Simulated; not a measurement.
Program: an electronic-structure code.

Input file:

```yaml
accuracy: low
crystal:
  lattice:
    - [7.041925, 0.0, 0.0]
    - [0.0, 7.041925, 0.0]
    - [0.0, 0.0, 7.041925]
  atoms:
    - { symbol: C, position: [0.45894249, 0.73221255, 0.66817373] }
    - { symbol: C, position: [0.52017331, 0.70946468, 0.46006478] }
    - { symbol: O, position: [0.58706052, 0.91168159, 0.4043508] }
    - { symbol: H, position: [0.51030426, 0.96573236, 0.30546927] }
    - { symbol: H, position: [0.63600905, 0.60545736, 0.45697227] }
    - { symbol: H, position: [0.40669568, 0.69602037, 0.35764672] }
    - { symbol: H, position: [0.46721521, 0.6021683, 0.74612106] }
    - { symbol: H, position: [0.5430075, 0.86023917, 0.71737691] }
    - { symbol: H, position: [0.32693072, 0.79542952, 0.69678466] }
    - { symbol: C, position: [0.17847739, 0.28222448, 0.52323324] }
    - { symbol: C, position: [-0.00150918, 0.20996883, 0.4247456] }
    - { symbol: O, position: [0.00782441, 0.0163747, 0.41563503] }
    - { symbol: H, position: [-0.12101703, -0.04200428, 0.43159162] }
    - { symbol: H, position: [-0.13015639, 0.25653064, 0.50234949] }
    - { symbol: H, position: [-0.01425741, 0.29586172, 0.2825583] }
    - { symbol: H, position: [0.22628911, 0.42544872, 0.49836167] }
    - { symbol: H, position: [0.1850067, 0.2832376, 0.67613422] }
    - { symbol: H, position: [0.30383035, 0.21159976, 0.51173769] }
    - { symbol: C, position: [0.61864816, 0.23243382, 0.88652829] }
    - { symbol: C, position: [0.44288132, 0.21527415, 1.02744312] }
    - { symbol: O, position: [0.39733925, 0.01949142, 1.06642205] }
    - { symbol: H, position: [0.25914163, 0.01055425, 1.0842084] }
    - { symbol: H, position: [0.4881018, 0.27795683, 1.15516507] }
    - { symbol: H, position: [0.31177708, 0.29316151, 0.99974285] }
    - { symbol: H, position: [0.66420422, 0.37624629, 0.88266442] }
    - { symbol: H, position: [0.74289611, 0.13891854, 0.92145269] }
    - { symbol: H, position: [0.58368743, 0.19906373, 0.74360589] }
    - { symbol: C, position: [-0.0467599, 0.74835508, 0.94051974] }
    - { symbol: C, position: [0.10084535, 0.58758471, 0.94940642] }
    - { symbol: O, position: [0.22646036, 0.62468132, 1.10683558] }
    - { symbol: H, position: [0.35845403, 0.62642823, 1.04558796] }
    - { symbol: H, position: [0.02377883, 0.4413787, 0.96535725] }
    - { symbol: H, position: [0.18248207, 0.57980158, 0.82767257] }
    - { symbol: H, position: [-0.13055831, 0.74558319, 0.81197362] }
    - { symbol: H, position: [-0.15753025, 0.76077931, 1.06253615] }
    - { symbol: H, position: [0.03057991, 0.89348781, 0.94681389] }
basis:
  ecutwfc: 500.0
kpoints:
  mp_grid: { grid: [1, 1, 1] }
hamiltonian:
  xc: r2scan
scf:
  occupations: { method: fermi_dirac, width: 0.02 }
  lower_state_search: "off"
  max_iter: 64
md:
  timestep: -0.5
  n_steps: 25
  ensemble: nvt_langevin
  temperature: 1000.0
  initial_velocities: maxwell_boltzmann
  seed: 917083
  friction: 0.05
```

Launched with:

```bash
$ dft run input.yaml --threads 1 --pin off --max-ram 3072MiB --backend cpu --events-out ev --progress --plain --runs-dir out
```

Problem. What does the program answer?

Solution. The program refused the input.

```
Error: invalid value for `md.timestep`: must be finite and > 0; got -0.5 fs
```

The r2SCAN dynamics run behind this (36 atoms in its input) lasted 0.02 s of wall time on one thread of Arm Neoverse V2. The host was shared, so the time is rough. The program was a development build.
